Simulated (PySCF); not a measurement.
Heavy-atom effects in SMILES B[AsH2], AsBH$_{4}$

Molfile (atoms numbered from 1):
```
AsBH4
     RDKit          3D

  6  5  0  0  0  0  0  0  0  0999 V2000
    0.9140    0.0584   -0.0495 B   0  0  0  0  0  0  0  0  0  0  0  0
   -0.9767   -0.0958   -0.6228 As  0  0  0  0  0  3  0  0  0  0  0  0
    1.4175    1.1501    0.0519 H   0  0  0  0  0  0  0  0  0  0  0  0
    1.5921   -0.9358    0.0325 H   0  0  0  0  0  0  0  0  0  0  0  0
   -1.6110    0.9872    0.2254 H   0  0  0  0  0  0  0  0  0  0  0  0
   -1.4171   -1.2878    0.2017 H   0  0  0  0  0  0  0  0  0  0  0  0
  1  2  1  0
  1  3  1  0
  1  4  1  0
  2  5  1  0
  2  6  1  0
M  END
```

Level of theory for the GIAO shieldings: PBE0/pcJ-1 (dyall-v2z on As), no solvent, finite nuclei, PBE0-D3(BJ)/def2-SVP geometry (PySCF integrals, density fitting).

Equivalent atoms are averaged.

Isotropic shieldings, Schrödinger Hamiltonian:
| atoms | σ (ppm) |
| --- | --- |
| As2 | 1686 |
| B1 | -7.7 |
| H3/H4 | 21.65 |
| H5/H6 | 27.49 |

**Question.** How do these values change with scalar relativity and with spin–orbit coupling?

**Answer.** 
```
atoms  place against the nearest atom past Zn  scalar change  spin change  σ, full (ppm)
  As2                                  itself             -3         +207           1890
   B1                                  bonded           -1.3         +3.1           -5.9
H3/H4                            2 bonds away          -0.07        -0.37          21.21
H5/H6                                  bonded          -0.11        +0.60          27.97
```

Scalar change: spin-free X2C less non-relativistic. Spin change: spin–orbit X2C less spin-free X2C; at a heavy nucleus it also holds the spin-dependent field terms, which shield all compounds of the element alike (a few ppm at F already). Among H and C the largest spin change is at H5/H6 (bonded): shielded by 0.60 ppm, so its chemical shift falls against a spin-free estimate.

**Question.** How much does spin–orbit coupling lower the total energy, and what happens to the HOMO–LUMO gap?

**Answer.** With screened-nuclear spin–orbit coupling the energy falls by 1.4 eV, nearly all of it in the cores of the heavy atoms; the gap goes from 5.48 to 5.47 eV.

Run times: 3 timed runs behind this (PBE0/pcJ-1 As:dyall-v2z NMR shielding; inputs of 6 atoms) needed 7 to 24 s of wall time each, on one thread of Arm Neoverse V1. The hosts were shared with other jobs.
